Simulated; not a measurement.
`[NH][SiH](N)O` radical. Total charge 0; spin multiplicity 2.

| atom | x (Å) | y (Å) | z (Å) |
| --- | --- | --- | --- |
| N1 | -0.7465 | -0.7858 | 1.2368 |
| Si2 | 0.2172 | 0.2807 | 0.2486 |
| N3 | -0.6486 | 0.3270 | -1.2120 |
| O4 | 1.7281 | -0.3672 | 0.2422 |
| H5 | -1.0469 | -0.4318 | 2.1442 |
| H6 | 0.4475 | 1.6761 | 0.6876 |
| H7 | -0.5658 | 1.0698 | -1.8837 |
| H8 | -1.1790 | -0.4571 | -1.5514 |
| H9 | 1.7941 | -1.3117 | 0.0877 |

Problem. What are the harmonic wavenumbers in cm⁻¹ at PBE0-D4/def2-TZVP (finite differences of forces, unscaled)? (Best estimate.)

Solution. Computed: 139, 195, 249, 259, 338, 356, 366, 660, 764, 771, 798, 879, 908, 912, 951, 1570, 2243, 3525, 3626, 3728, 3909.

Problem. Is this a minimum?

Solution. Yes, all 21 modes are real.

Problem. Give the ideal-gas thermochemistry at 298.15 K and 1 bar (rigid rotor, harmonic oscillator; point group C1, symmetry number 1).

Solution. Zero-point energy 162.4 kJ/mol; H(298) − E = 182.4 kJ/mol; entropy 329.9 J/(mol·K), of which translation 163.1, rotation 104.8, vibration 56.3, electronic 5.8; G(298) − E = 84.1 kJ/mol.

Problem. And at 400, 500, 600, 800 and 1000 K?

Solution. 
| T (K) | H − E (kJ/mol) | S (J/mol/K) | G − E (kJ/mol) |
| --- | --- | --- | --- |
| 400 | 193.9 | 363.0 | 48.8 |
| 500 | 206.7 | 391.4 | 11.0 |
| 600 | 220.5 | 416.5 | -29.4 |
| 800 | 250.2 | 459.1 | -117.1 |
| 1000 | 282.0 | 494.6 | -212.6 |

Problem. Rotational constants (cm⁻¹)?

Solution. 0.2417, 0.2022, 0.1299.

Wall times of runs on this molecule (9 atoms): PBE0-D4/def2-TZVP relaxation, 2.1 min; PBE0-D4/def2-TZVP vibrational analysis, 4.1 min. They ran on 2 threads (processor not recorded). The program was a development build.
